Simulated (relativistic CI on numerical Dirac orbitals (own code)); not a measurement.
## What each ingredient does to the levels of No⁸⁴⁺

Base calculation: Dirac-Coulomb-Breit CI, KLI orbitals optimised for each configuration, a model potential for QED, unscaled Slater integrals.

CI space (outside the closed core [Ne]): 3s2 3p6, 3s2 3p5 3d, 3s 3p6 3d, 3s2 3p5 4s, 3s2 3p5 4p, 3s2 3p5 4d, 3s2 3p5 4f, 3s 3p6 4s, 3p6 3d2, 3p5 3d3, 3p5 3d2 4s, 3p5 3d2 4p, 3p5 3d2 4d, 3p5 3d2 4f, 3p6 3d 4s, 3p5 3d 4s2, 3p5 3d 4s 4p, 3p5 3d 4s 4d, 3p5 3d 4s 4f. Double excitations out of closed p, d and f shells are left out; levels of such configurations are missing from the list, as are those of other unlisted configurations, and high levels can miss mixing partners.

Variants: (1) valence Slater integrals scaled by 0.9; (2) QED terms removed. Shifts of the energy above 3s2 3p6 1S_0, in eV, for the lowest level and the first level of each name with at least 55 % of one term (blank where a level changes its place among those of its configuration and J or its character, or is not in the variant):

```csv
Level,Base,Δ(1),Δ(2)
3s2 3p6 1S_0,0.00,0.00,0.00
3s2 3p5 3d 3P°_0,363.09,+3.20,+3.76
3s2 3p5 3d 3P°_1,382.20,+1.33,+3.75
3s2 3p5 3d 3F°_4,718.12,+1.27,+3.05
3s2 3p5 3d 3D°_3,743.69,-1.12,+3.05
3s2 3p5 3d 1P°_1,788.06,-5.52,+3.05
3s2 3p5 3d 3F°_2,2113.53,+1.37,+3.91
3s 3p6 3d 3D_1,2488.25,+0.91,+18.00
3s 3p6 3d 3D_2,2499.85,-0.30,+18.00
3s 3p6 3d 3D_3,2832.84,+0.94,+17.28
3s 3p6 3d 1D_2,2855.42,-1.28,+17.30
3s2 3p5 4s 3P°_2,4828.29,+0.23,-3.61
3s2 3p5 4s 1P°_1,4834.68,-0.42,-3.61
3p6 3d2 3F_2,5001.52,+0.98,+36.23
3p6 3d2 3P_0,5041.36,-2.63,+36.23
3p6 3d2 3F_3,5340.47,+1.57,+35.51
3p6 3d2 1G_4,5361.12,-0.69,+35.51
3p6 3d2 3P_1,5366.45,-0.71,+35.51
3s2 3p5 4p 1P_1,5648.03,+0.42,+1.78
3s2 3p5 4p 3D_3,5648.19,+0.35,+1.77
3s2 3p5 4p 3P_2,5657.56,-0.53,+1.77
3s2 3p5 4p 1S_0,5690.29,-3.66,+1.72
```

At this charge energies of transitions that change n are usually good to better than 1 %, and those within a shell (Δn = 0) to a few per cent.

Ionisation energy from the two ground configurations alone: base 12419.2 eV; QED terms removed 12422.6 eV. The NIST ASD value (theoretical) is 12420 eV.

LS names give the leading component of a level, which can be under half, so a name can repeat, a term be missing and a line seem to break the LS rules.

Run times: 3 timed runs behind this needed 1.4 to 2.7 s of wall time each, on one thread of Arm Neoverse N1. The hosts were shared with other jobs, which can slow a run.
